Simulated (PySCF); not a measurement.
Finite-field polarisability of Tl- (thallium, charge -1)

[Xe] 4f14 5d10 6s2 6p2, high-spin 3P determinant. All numbers are calculated (PySCF 2.14, a scalar-relativistic core potential, in aug-cc-pVDZ-PP with ECP60MDF (5s4p3d, 32 functions)). Frozen: 5s2 5p6 5d10. Energy changes in a uniform field (μhartree):

```
axis   F (au)        HF       MP2      CCSD   CCSD(T)
   x   0.0012  -100.121   -95.897   -96.245   -96.209
   x   0.0024  -400.330  -383.453  -384.814  -384.664
   y  0.00066  -100.903   -91.666   -94.278   -93.931
   y  0.00132  -404.463  -366.344  -376.935  -375.469
   z  0.00066  -100.903   -91.666   -94.278   -93.931
   z  0.00132  -404.463  -366.344  -376.935  -375.469
```

(1) Derive α along x at CCSD(T) from the two fields.

(2) And the mean polarisability at each level?

The polarisability of an anion needs two sets of diffuse s and p functions; this basis lacks them, so these values show the method and not the converged property.

Spin-orbit coupling is strong in this species (close to jj coupling), so the high-spin LS determinant is a model state, not a physical level.

A double-zeta set is small for polarisabilities.

Answers

(1) With ΔE = −αF²/2 − γF⁴/24, α = −(16 ΔE(F) − ΔE(2F))/(6F²) = 133.6 bohr³.

(2) HF 355.0, MP2 325.1, CCSD 333.2, CCSD(T) 332.1 bohr³.
